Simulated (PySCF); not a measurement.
PySCF input file for C3H8O2Si, SMILES O1C[SiH](CO)C1, ωB97X/def2-TZVP. Geometry: TPSSh-D3(BJ)/def2-SVP. A frequency run showed that this geometry is not a minimum. The structure was generated by enumeration, and PubChem lists no compound with its InChIKey, so it may never have been made. One conformer was computed; it need not be the lowest.

```python
import numpy as np
from pyscf import gto, scf, dft, lo
from pyscf.data import radii
from pyscf.prop.polarizability import rks as pol

mol = gto.M(
    atom='''
    O     2.65215360   -0.04835405    0.52830915
    C     1.73494079    0.08885851   -0.56433379
    Si    0.00835917    0.48464297    0.12598378
    C    -1.05830901   -0.93059305    0.82202479
    O    -2.12468536   -0.60404459   -0.10477704
    C    -1.56069406    0.41726079   -0.96152228
    H     2.74554671    0.82329187    0.94251155
    H     2.08174275    0.83128294   -1.31211473
    H     1.71954766   -0.88413606   -1.08165326
    H     0.16405057    1.68501175    1.00154261
    H    -0.67930188   -1.95659308    0.65318848
    H    -1.41461295   -0.86739471    1.86472524
    H    -2.21805396    1.30370798   -1.00076533
    H    -1.43131942    0.04585920   -1.99647675
    ''',
    basis='def2-TZVP',
    charge=0,
    spin=0,
    max_memory=1600,
    verbose=4,
)
mf = dft.RKS(mol, xc='wb97x').density_fit(auxbasis='def2-universal-jkfit')
mf.grids.level = 3
mf.conv_tol = 1e-10
mf.max_cycle = 100
mf.kernel()
mf.analyze()

# [left out here: the lines that compute and print the populations, bond orders and multipoles]
```

Output:

```
PySCF version 2.14.0

[INPUT] verbose = 4
[INPUT] num. atoms = 14
[INPUT] num. electrons = 56
[INPUT] charge = 0
[INPUT] spin (= nelec alpha-beta = 2S) = 0
[INPUT] symmetry False subgroup None
[INPUT] Mole.unit = angstrom
[INPUT] Symbol           X                Y                Z      unit          X                Y                Z       unit  Magmom
[INPUT]  1 O      2.652153600000  -0.048354050000   0.528309150000 AA    5.011843944279  -0.091375911514   0.998359602602 Bohr   0.0
[INPUT]  2 C      1.734940790000   0.088858510000  -0.564333790000 AA    3.278562935437   0.167918247737  -1.066436305938 Bohr   0.0
[INPUT]  3 Si     0.008359170000   0.484642970000   0.125983780000 AA    0.015796541929   0.915842481496   0.238074840337 Bohr   0.0
[INPUT]  4 C     -1.058309010000  -0.930593050000   0.822024790000 AA   -1.999914184060  -1.758565997924   1.553401720703 Bohr   0.0
[INPUT]  5 O     -2.124685360000  -0.604044590000  -0.104777040000 AA   -4.015073431273  -1.141478842125  -0.197999909743 Bohr   0.0
[INPUT]  6 C     -1.560694060000   0.417260790000  -0.961522280000 AA   -2.949284337636   0.788508615620  -1.817013771867 Bohr   0.0
[INPUT]  7 H      2.745546710000   0.823291870000   0.942511550000 AA    5.188331344101   1.555796154881   1.781088698739 Bohr   0.0
[INPUT]  8 H      2.081742750000   0.831282940000  -1.312114730000 AA    3.933923659299   1.570897088623  -2.479537483708 Bohr   0.0
[INPUT]  9 H      1.719547660000  -0.884136060000  -1.081653260000 AA    3.249474135537  -1.670775010252  -2.044028423143 Bohr   0.0
[INPUT] 10 H      0.164050570000   1.685011750000   1.001542610000 AA    0.310010647879   3.184210724174   1.892641234982 Bohr   0.0
[INPUT] 11 H     -0.679301880000  -1.956593080000   0.653188480000 AA   -1.283694509102  -3.697425058419   1.234347334921 Bohr   0.0
[INPUT] 12 H     -1.414612950000  -0.867394710000   1.864725240000 AA   -2.673231047763  -1.639138443797   3.523820001164 Bohr   0.0
[...]
MO #237 energy= 22.319939586146    occ= 0
MO #238 energy= 22.3803327201048   occ= 0
MO #239 energy= 43.733199642823    occ= 0
MO #240 energy= 44.030165575631    occ= 0
 ** Mulliken pop on meta-lowdin orthogonal AOs  **
 ** Mulliken pop  **
pop of  0 O 1s            1.99996
pop of  0 O 2s            1.64037
pop of  0 O 3s            0.00471
pop of  0 O 4s            0.00056
pop of  0 O 5s            0.00003
pop of  0 O 2px           1.72252
pop of  0 O 2py           1.59081
pop of  0 O 2pz           1.54504
pop of  0 O 3px           0.00719
pop of  0 O 3py           0.00383
pop of  0 O 3pz           0.00666
pop of  0 O 4px           0.00017
pop of  0 O 4py           0.00037
pop of  0 O 4pz           0.00009
pop of  0 O 3dxy          0.00179
pop of  0 O 3dyz          0.00221
pop of  0 O 3dz^2         0.00113
pop of  0 O 3dxz          0.00224
pop of  0 O 3dx2-y2       0.00395
pop of  0 O 4dxy          0.00013
pop of  0 O 4dyz          0.00009
pop of  0 O 4dz^2         0.00006
pop of  0 O 4dxz          0.00015
pop of  0 O 4dx2-y2       0.00019
pop of  0 O 4f-3          0.00011
pop of  0 O 4f-2          0.00011
pop of  0 O 4f-1          0.00003
pop of  0 O 4f+0          0.00011
pop of  0 O 4f+1          0.00015
pop of  0 O 4f+2          0.00036
pop of  0 O 4f+3          0.00003
pop of  1 C 1s            1.99992
pop of  1 C 2s            1.04352
pop of  1 C 3s            0.00228
pop of  1 C 4s            0.00223
pop of  1 C 5s            0.00021
pop of  1 C 2px           1.05927
pop of  1 C 2py           1.14771
pop of  1 C 2pz           0.94555
pop of  1 C 3px           0.00311
pop of  1 C 3py           0.00282
pop of  1 C 3pz           0.00322
pop of  1 C 4px           0.00141
pop of  1 C 4py           0.00041
pop of  1 C 4pz           0.00038
pop of  1 C 3dxy          0.00118
pop of  1 C 3dyz          0.00235
pop of  1 C 3dz^2         0.00409
pop of  1 C 3dxz          0.00189
pop of  1 C 3dx2-y2       0.00251
pop of  1 C 4dxy          0.00044
pop of  1 C 4dyz          0.00025
pop of  1 C 4dz^2         0.00024
pop of  1 C 4dxz          0.00031
pop of  1 C 4dx2-y2       0.00031
pop of  1 C 4f-3          0.00015
pop of  1 C 4f-2          0.00020
pop of  1 C 4f-1          0.00012
pop of  1 C 4f+0          0.00009
pop of  1 C 4f+1          0.00029
pop of  1 C 4f+2          0.00112
pop of  1 C 4f+3          0.00012
pop of  2 Si 1s           1.99999
pop of  2 Si 2s           1.99969
pop of  2 Si 3s           1.03918
pop of  2 Si 4s           0.00338
pop of  2 Si 5s           0.00026
pop of  2 Si 2px          1.99986
pop of  2 Si 2py          1.99985
pop of  2 Si 2pz          1.99985
pop of  2 Si 3px          0.68509
pop of  2 Si 3py          0.73961
pop of  2 Si 3pz          0.71249
pop of  2 Si 4px          0.00800
pop of  2 Si 4py          0.00642
pop of  2 Si 4pz          0.00593
pop of  2 Si 5px          0.00135
pop of  2 Si 5py          0.00071
pop of  2 Si 5pz          0.00068
pop of  2 Si 6px          0.00009
pop of  2 Si 6py          0.00006
pop of  2 Si 6pz          0.00006
pop of  2 Si 3dxy         0.00364
pop of  2 Si 3dyz         0.01018
pop of  2 Si 3dz^2        0.00259
pop of  2 Si 3dxz         0.01040
pop of  2 Si 3dx2-y2      0.00657
pop of  2 Si 4dxy         0.00154
pop of  2 Si 4dyz         0.00199
pop of  2 Si 4dz^2        0.00065
pop of  2 Si 4dxz         0.00230
pop of  2 Si 4dx2-y2      0.00322
pop of  2 Si 4f-3         0.00045
pop of  2 Si 4f-2         0.00050
pop of  2 Si 4f-1         0.00017
pop of  2 Si 4f+0         0.00042
pop of  2 Si 4f+1         0.00035
pop of  2 Si 4f+2         0.00105
pop of  2 Si 4f+3         0.00046
pop of  3 C 1s            1.99992
pop of  3 C 2s            1.05731
pop of  3 C 3s            0.00277
pop of  3 C 4s            0.00180
pop of  3 C 5s            0.00017
pop of  3 C 2px           0.96245
pop of  3 C 2py           1.16990
pop of  3 C 2pz           1.01034
pop of  3 C 3px           0.00353
pop of  3 C 3py           0.00282
pop of  3 C 3pz           0.00327
pop of  3 C 4px           0.00070
pop of  3 C 4py           0.00060
pop of  3 C 4pz           0.00041
pop of  3 C 3dxy          0.00339
pop of  3 C 3dyz          0.00258
pop of  3 C 3dz^2         0.00317
pop of  3 C 3dxz          0.00215
pop of  3 C 3dx2-y2       0.00137
pop of  3 C 4dxy          0.00019
pop of  3 C 4dyz          0.00031
pop of  3 C 4dz^2         0.00029
pop of  3 C 4dxz          0.00041
pop of  3 C 4dx2-y2       0.00057
pop of  3 C 4f-3          0.00017
pop of  3 C 4f-2          0.00007
pop of  3 C 4f-1          0.00021
pop of  3 C 4f+0          0.00063
pop of  3 C 4f+1          0.00046
pop of  3 C 4f+2          0.00007
pop of  3 C 4f+3          0.00051
pop of  4 O 1s            1.99996
pop of  4 O 2s            1.65261
pop of  4 O 3s            0.00411
pop of  4 O 4s            0.00037
pop of  4 O 5s            0.00003
pop of  4 O 2px           1.60412
pop of  4 O 2py           1.62835
pop of  4 O 2pz           1.49928
pop of  4 O 3px           0.00382
pop of  4 O 3py           0.00578
pop of  4 O 3pz           0.00547
pop of  4 O 4px           0.00025
pop of  4 O 4py           0.00021
pop of  4 O 4pz           0.00017
pop of  4 O 3dxy          0.00257
pop of  4 O 3dyz          0.00137
pop of  4 O 3dz^2         0.00052
pop of  4 O 3dxz          0.00294
pop of  4 O 3dx2-y2       0.00242
pop of  4 O 4dxy          0.00017
pop of  4 O 4dyz          0.00013
pop of  4 O 4dz^2         0.00007
pop of  4 O 4dxz          0.00014
pop of  4 O 4dx2-y2       0.00015
pop of  4 O 4f-3          0.00001
pop of  4 O 4f-2          0.00016
pop of  4 O 4f-1          0.00011
pop of  4 O 4f+0          0.00005
pop of  4 O 4f+1          0.00004
pop of  4 O 4f+2          0.00016
pop of  4 O 4f+3          0.00001
pop of  5 C 1s            1.99992
pop of  5 C 2s            1.05628
pop of  5 C 3s            0.00290
pop of  5 C 4s            0.00177
pop of  5 C 5s            0.00017
pop of  5 C 2px           1.13367
pop of  5 C 2py           0.96441
pop of  5 C 2pz           1.04588
pop of  5 C 3px           0.00292
pop of  5 C 3py           0.00331
pop of  5 C 3pz           0.00330
pop of  5 C 4px           0.00072
pop of  5 C 4py           0.00044
pop of  5 C 4pz           0.00053
pop of  5 C 3dxy          0.00193
pop of  5 C 3dyz          0.00241
pop of  5 C 3dz^2         0.00297
pop of  5 C 3dxz          0.00267
pop of  5 C 3dx2-y2       0.00277
pop of  5 C 4dxy          0.00058
pop of  5 C 4dyz          0.00021
pop of  5 C 4dz^2         0.00042
pop of  5 C 4dxz          0.00035
pop of  5 C 4dx2-y2       0.00020
pop of  5 C 4f-3          0.00006
pop of  5 C 4f-2          0.00022
pop of  5 C 4f-1          0.00052
pop of  5 C 4f+0          0.00052
pop of  5 C 4f+1          0.00017
pop of  5 C 4f+2          0.00011
pop of  5 C 4f+3          0.00050
pop of  6 H 1s            0.64748
pop of  6 H 2s            0.00736
pop of  6 H 3s            0.00579
pop of  6 H 2px           0.00169
pop of  6 H 2py           0.00097
pop of  6 H 2pz           0.00131
pop of  7 H 1s            0.88917
pop of  7 H 2s            0.00410
pop of  7 H 3s            0.00224
pop of  7 H 2px           0.00031
pop of  7 H 2py           0.00047
pop of  7 H 2pz           0.00047
pop of  8 H 1s            0.86465
pop of  8 H 2s            0.00451
pop of  8 H 3s            0.00241
pop of  8 H 2px           0.00009
pop of  8 H 2py           0.00075
pop of  8 H 2pz           0.00024
pop of  9 H 1s            1.11034
pop of  9 H 2s            0.00239
pop of  9 H 3s            0.00058
pop of  9 H 2px           0.00009
pop of  9 H 2py           0.00247
pop of  9 H 2pz           0.00139
pop of  10 H 1s           0.88380
pop of  10 H 2s           0.00421
pop of  10 H 3s           0.00231
pop of  10 H 2px          0.00018
pop of  10 H 2py          0.00089
pop of  10 H 2pz          0.00015
pop of  11 H 1s           0.87660
pop of  11 H 2s           0.00441
pop of  11 H 3s           0.00236
pop of  11 H 2px          0.00029
pop of  11 H 2py          0.00012
pop of  11 H 2pz          0.00074
pop of  12 H 1s           0.87761
pop of  12 H 2s           0.00435
pop of  12 H 3s           0.00234
pop of  12 H 2px          0.00052
pop of  12 H 2py          0.00053
pop of  12 H 2pz          0.00011
pop of  13 H 1s           0.88672
pop of  13 H 2s           0.00419
pop of  13 H 3s           0.00228
pop of  13 H 2px          0.00015
pop of  13 H 2py          0.00030
pop of  13 H 2pz          0.00079
 [note: PySCF takes these on meta-Lowdin orbitals]
 ** Mulliken atomic charges  **
charge of    0O =     -0.53515
charge of    1C =     -0.22772
charge of    2Si =      0.75100
charge of    3C =     -0.23251
charge of    4O =     -0.41555
charge of    5C =     -0.23284
charge of    6H =      0.33540
charge of    7H =      0.10323
charge of    8H =      0.12735
charge of    9H =     -0.11727
charge of   10H =      0.10846
charge of   11H =      0.11548
charge of   12H =      0.11454
charge of   13H =      0.10558
Dipole moment(X, Y, Z, Debye):  1.28463,  1.86510, -0.56665
Mulliken charges [-0.4496 -0.1595  0.3137 -0.1625 -0.2946 -0.1706  0.3163  0.1108  0.1275
 -0.0444  0.1014  0.1068  0.1065  0.0983] spin [0. 0. 0. 0. 0. 0. 0. 0. 0. 0. 0. 0. 0. 0.]
lowdin charges [-0.0587 -0.4607  0.3488 -0.3894  0.1021 -0.3967  0.1742  0.1174  0.1323
 -0.0319  0.1168  0.1161  0.1155  0.1143] spin [0. 0. 0. 0. 0. 0. 0. 0. 0. 0. 0. 0. 0. 0.]
meta_lowdin charges [-0.5351 -0.2277  0.751  -0.2325 -0.4156 -0.2328  0.3354  0.1032  0.1273
 -0.1173  0.1085  0.1155  0.1145  0.1056] spin [0. 0. 0. 0. 0. 0. 0. 0. 0. 0. 0. 0. 0. 0.]
IAO charges [-0.5569 -0.3294  0.9174 -0.3283 -0.4273 -0.3292  0.3547  0.1302  0.157
 -0.1458  0.1365  0.1443  0.1432  0.1335] spin [0. 0. 0. 0. 0. 0. 0. 0. 0. 0. 0. 0. 0. 0.]
bond order O1-C2: Mayer 0.959, Wiberg (Lowdin) 1.560
bond order O1-Si3: Mayer 0.079, Wiberg (Lowdin) 0.159
bond order C2-Si3: Mayer 0.964, Wiberg (Lowdin) 1.115
bond order Si3-C4: Mayer 0.966, Wiberg (Lowdin) 1.070
bond order Si3-O5: Mayer 0.014, Wiberg (Lowdin) 0.244
bond order C4-O5: Mayer 0.970, Wiberg (Lowdin) 1.417
bond order Si3-C6: Mayer 0.956, Wiberg (Lowdin) 1.067
bond order C4-C6: Mayer -0.024, Wiberg (Lowdin) 0.261
bond order O5-C6: Mayer 0.977, Wiberg (Lowdin) 1.426
bond order O1-H7: Mayer 0.894, Wiberg (Lowdin) 1.024
bond order C2-H8: Mayer 0.946, Wiberg (Lowdin) 0.894
bond order C2-H9: Mayer 0.947, Wiberg (Lowdin) 0.884
bond order Si3-H10: Mayer 0.961, Wiberg (Lowdin) 0.898
bond order C4-H11: Mayer 0.943, Wiberg (Lowdin) 0.901
bond order C4-H12: Mayer 0.953, Wiberg (Lowdin) 0.906
bond order C6-H13: Mayer 0.952, Wiberg (Lowdin) 0.907
bond order C6-H14: Mayer 0.942, Wiberg (Lowdin) 0.903
dipole / D [ 1.2846  1.8651 -0.5667] traceless quadrupole (Buckingham) / D A [[-10.8044   2.431   -1.2011]
 [  2.431    4.6114   0.2111]
 [ -1.2011   0.2111   6.1929]]
ESP charges [-0.5789 -0.0604  0.2916 -0.1062 -0.3239 -0.0897  0.407   0.0593  0.1379
 -0.0886  0.0988  0.0929  0.0929  0.0675]
Isotropic polarizability 67.395419516
Polarizability anisotropy 10.935761217
```

Self-consistency was reached. The polarizabilities are in bohr³. The anisotropy that PySCF prints uses only the diagonal of the tensor in the input axes; it leaves out the off-diagonal elements (xy 2.24, xz 2.16, yz −1.54 bohr³), so the rotationally invariant anisotropy is larger.
